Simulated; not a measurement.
`B[SiH]([SiH3])O[SiH3]` + `N=C(N)F` → `BNC(=N)F` + `[SiH3]O[SiH2][SiH3]`  (cleavage of the B–Si bond)

Isolated molecules relaxed with PBE0-D4/def2-TZVP; ΔE leaves out vibrations. CCSD(T)/CBS is the MP2 limit (def2-TZVPP, def2-QZVPP) plus CCSD(T) − MP2 in def2-TZVPP, frozen cores. DFT in def2-TZVPP. One conformer a species, not always the lowest.

`B[SiH]([SiH3])O[SiH3]`:

Z-matrix (Å, degrees):
```
Si
Si 1 2.362
O 1 1.647 2 110.7
B 1 1.986 2 105.6 3 -124.1
H 1 1.495 2 106.0 3 118.2
H 2 1.488 1 111.5 3 67.4
H 2 1.488 1 109.4 3 -172.3
H 2 1.489 1 110.1 3 -52.7
Si 3 1.635 1 143.5 2 52.2
H 4 1.195 1 123.7 2 110.1
H 4 1.197 1 118.1 2 -65.3
H 9 1.488 3 110.1 1 -59.9
H 9 1.487 3 110.4 1 60.3
H 9 1.483 3 108.2 1 -179.7
```

`N=C(N)F`:

Z-matrix (Å, degrees):
```
C
N 1 1.356
F 1 1.350 2 109.8
N 1 1.252 2 126.2 3 178.1
H 2 1.004 1 117.5 3 23.3
H 2 1.005 1 115.5 3 168.2
H 4 1.013 1 111.7 2 -175.8
```

`BNC(=N)F`:

Cartesian coordinates in Å:
```
B -1.319 0.108 -0.809
N 0.040 0.379 -0.560
C 0.796 -0.074 0.501
N 0.414 -0.800 1.437
F 2.056 0.397 0.379
H -1.791 0.599 -1.789
H -1.927 -0.579 -0.056
H 0.567 0.960 -1.193
H 1.165 -0.991 2.090
```

`[SiH3]O[SiH2][SiH3]`:

```xyz
12

Si   -1.356    1.582    0.647
O    -0.236    1.259   -0.498
Si    0.810    0.146   -1.095
Si    0.810   -1.821    0.186
H    -1.492    0.417    1.564
H    -0.933    2.773    1.426
H    -2.663    1.852   -0.002
H     2.175    0.737   -1.112
H     0.426   -0.168   -2.498
H    -0.537   -2.453    0.196
H     1.213   -1.543    1.592
H     1.782   -2.781   -0.407
```

```tsv
level	ΔE (kJ/mol)	difference from CCSD(T)/CBS
PBE-D4	-130.9	12.6
r2SCAN-D4	-136.2	7.3
ωB97X-V	-140.5	3.0
PBE	-131.7	11.8
HF/def2-TZVPP	-148.7	-5.2
SCS-MP2/def2-TZVPP	-149.7	-6.2
CCSD/def2-TZVPP	-144.5	-1.0
HF/def2-QZVPP	-149.5	-6.0
MP2/def2-QZVPP	-148.6	-5.1
CCSD/CBS(def2)	-143.2	0.3
CCSD(T)/CBS	-143.5	0
```

Largest T1 diagnostic among the species: 0.014.

From PBE to PBE0 (25 % exact exchange), in def2-TZVPP and without D4, ΔE moves by −3.0 kJ/mol.

CCSD(T)/CBS has its own doubt, a few kJ/mol and more with outer-core shells, so smaller differences from it don't rank the levels.

Wall-clock times of runs on species here (7 to 14 atoms): PBE-D4/def2-TZVPP single point (4 runs), 1.8 to 4.1 s each; PBE0-D4/def2-TZVPP single point (4 runs), 1.9 to 5.5 s each; wB97X-V/def2-TZVPP single point (4 runs), 5.5 to 12 s each; MP2/def2-QZVPP single point (4 runs), 12 to 38 s each; CCSD(T)/def2-TZVPP single point (4 runs), 38 s to 11 min each; PBE0-D4/def2-TZVP vibrational analysis (3 runs), 57 s to 2.4 min each. They ran on 2 to 4 threads of Arm Neoverse V1 or Intel Xeon Platinum 8375C (where recorded). Some hosts were shared, so the times are rough. The program was a development build.
